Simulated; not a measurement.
Program: an electronic-structure code.

input.yaml

```yaml
crystal:
  periodic: [false, false, false]
  atoms:
    - { symbol: Ta, position_ang: [0.500719, -0.072752, 0.044237] }
    - { symbol: O, position_ang: [2.397412, -0.235424, 0.059711] }
    - { symbol: H, position_ang: [3.179808, -0.299653, 0.614762] }
    - { symbol: "N", position_ang: [-0.541457, 0.008866, 1.740802] }
    - { symbol: H, position_ang: [-0.994093, -0.796802, 2.166745] }
    - { symbol: H, position_ang: [-0.84705, 0.875905, 2.176976] }
    - { symbol: "N", position_ang: [-0.413969, 0.014273, -1.725552] }
    - { symbol: H, position_ang: [-0.793954, -0.793339, -2.213568] }
    - { symbol: H, position_ang: [-0.643749, 0.879337, -2.208943] }
    - { symbol: F, position_ang: [0.46528, 1.832828, 0.076563] }
    - { symbol: F, position_ang: [0.138155, -1.944038, 0.058568] }
basis:
  gaussian: { orbitals: def2-SVP }
hamiltonian:
  xc: b3lyp
  dispersion: d4
md:
  timestep: 1.0
  n_steps: 25
  ensemble: nve
  temperature: 300.0
  initial_velocities: maxwell_boltzmann
  seed: 764647
  dt: 0.5
```

Command:

```bash
$ dft run input.yaml --threads 2 --pin off --max-ram 3072MiB --backend cpu --events-out ev --progress --plain --runs-dir out
```

Problem. What does the program answer?

Solution. The input was rejected before any iteration.

```
Error: YAML parse error: error: line 27 column 3: unknown field `dt`, expected one of timestep, n_steps, ensemble, temperature, temperature_schedule, friction, pressure, stress_2d, fix_cell, beads, quantum_up_to, nose_hoover, initial_velocities, initial_site_velocities, seed, constraints, density_extrapolation, masses
  --> <input>:27:3
   |
25 |   initial_velocities: maxwell_boltzmann
26 |   seed: 764647
27 |   dt: 0.5
   |   ^ unknown field `dt`, expected one of timestep, n_steps, ensemble, temperature, temperature_schedule, friction, pressure, stress_2d, fix_cell, beads, quantum_up_to, nose_hoover, initial_velocities, initial_site_velocities, seed, constraints, density_extrapolation, masses
```

Timing: the B3LYP-D4/def2-SVP dynamics run behind this (11 atoms in its input) lasted 0.02 s of wall time on 2 threads of Arm Neoverse V1. The host was shared with other jobs. The program was a development build.
